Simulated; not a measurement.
Reaction (redistribution): `O[SiH2][SiH2]P` + `BBCOC` → `COC[SiH2]P` + `BB[SiH2]O`

Gas-phase electronic energies from the program, PBE0-D4/def2-TZVP geometries. CCSD(T)/CBS is the MP2 limit (def2-TZVPP, def2-QZVPP) plus CCSD(T) − MP2 in def2-TZVPP, frozen cores. Functionals use def2-TZVPP. Each species was taken in one conformer, which may not be the lowest. Close contacts that the SMILES don't draw, and that count in the energies: H···B 1.34 Å in `BB[SiH2]O`.

```tsv
level	ΔE (kJ/mol)
PBE-D4	-8.2
r2SCAN-D4	-2.4
ωB97X-V	17.6
r2SCAN	-2.2
CCSD(T)/def2-TZVPP	5.1
HF/def2-QZVPP	84.5
MP2/def2-QZVPP	-13.6
CCSD/CBS(def2)	13.3
```

Task: What does CCSD(T)/CBS give? (An estimate is asked.)

Result: Computed: -0.1 kJ/mol. The listed levels differ from it by -8.1, -2.3, 17.7, -2.1, 5.2, 84.6, -13.5, 13.4 kJ/mol.

Largest T1 diagnostic among the species: 0.013.

In def2-TZVPP, CCSD(T) changes the Hartree–Fock value by −80.7 kJ/mol (the triples alone add −13.4 kJ/mol) and MP2 changes it by −96.0 kJ/mol. From PBE to PBE0 (25 % exact exchange), in def2-TZVPP and without D4, ΔE moves by +8.9 kJ/mol.

CCSD(T)/CBS has its own doubt, a few kJ/mol and more with outer-core shells, so smaller differences from it don't rank the levels.

Wall times of runs on species here (10 to 14 atoms): PBE-D4/def2-TZVPP single point (4 runs), 0.95 to 2.6 s each; CCSD(T)/def2-TZVPP single point (4 runs), 28 s to 6.6 min each. They ran on 2 to 4 threads of various AMD EPYC, Arm Neoverse and Intel Xeon processors. The hosts were shared with other jobs. The program was a development build.
